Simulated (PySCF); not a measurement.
# Electron correlation in At²⁺ (astatine, charge +2)

[Xe] 4f14 5d10 6s2 6p3, high-spin 4S determinant. Calculation: PySCF 2.14, in aug-cc-pVQZ-PP with ECP60MDF (7s7p5d3f2g, 92 functions); scalar relativity through the core potential. Frozen: 5s2 5p6 5d10; 5 electrons correlated.

MP2 pair energies summed by pair of shells (mhartree):

```
 pair  energy  share (%)
6s-6p  -39.44       66.4
6p-6p  -12.65       21.3
6s-6s   -7.33       12.3
```

Total MP2 correlation energy: -59.42 mhartree.

Same-spin part -15.84 and opposite-spin part -43.58 mhartree; SCS-MP2 scales them by 1/3 and 6/5 to -57.58 mhartree.

Spin-orbit coupling is strong in this species, so the high-spin LS determinant is a model state.
